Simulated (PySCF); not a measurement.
C4H7Al.
Structure used (PBE0-D3(BJ)/def2-SVP), in Å, numbered top down from 1:
```
atom  x, y, z in Å
Al1    2.0481   -0.5818   -0.8042
C2     0.4443   -0.4484    0.3001
C3    -0.8994   -0.2414   -0.3559
C4    -1.6288    0.3543    0.8044
C5    -0.2915    0.8679    0.3816
H6     3.2553   -1.5231   -0.3719
H7     2.1275    0.2744   -2.1465
H8     0.4229   -1.0519    1.2252
H9    -1.1925   -0.3049   -1.4033
H10   -2.5009    0.9804    0.5796
H11   -1.7094   -0.2229    1.7380
H12   -0.0031    1.8609    0.0386
```

The calculation used PBE0-D3(BJ)/def2-SVP geometry optimisation, gas phase in PySCF 2.14.0.

Task: Which atoms are bound to Al1, and at what distances?

Result: 3 atoms: H6 1.591 Å, H7 1.594 Å, C2 1.952 Å. The nearest atom not counted as bound is H8, at 2.64 Å.

Task: List the angles at Al1.

Result: 
| angle | degrees | distance of the outer atoms (Å) |
| --- | --- | --- |
| C2–Al1–H6 | 120.7 | 3.08 |
| H6–Al1–H7 | 120.6 | 2.77 |
| C2–Al1–H7 | 118.7 | 3.06 |

Task: What is the shape at Al1?

Result: Planar: angles 120.7°, 120.6° and 118.7°, sum 360.0°, 0.00 Å off the plane of its three neighbours.

Task: What are the other bond lengths?

Result: C2–C3, C2–C5 1.510 Å; C3–C4, C4–C5 1.494 Å; C3–C5 1.464 Å; C2–H8 1.105 Å; C3–H9, C5–H12 1.089 Å; C4–H10 1.097 Å; C4–H11 1.101 Å.

Task: Give some angles away from the centre.

Result: Al1–C2–C3 119.7°, C3–C2–C5 58.0°, C2–C3–C4 98.7°, C2–C3–C5 61.0°, C4–C3–C5 60.6°, C3–C4–C5 58.7°.

Point group: Cs (tolerance 0.08 Å). Charge 0, singlet. PBE0-D3(BJ)/def2-SVP frequencies: not computed here.

Hardware: one thread, Arm Neoverse V2 (aarch64), shared host. Cost: 22 s, 0.45 GiB resident at most. That covers the optimisation of the geometry.

One conformer stands for the species.
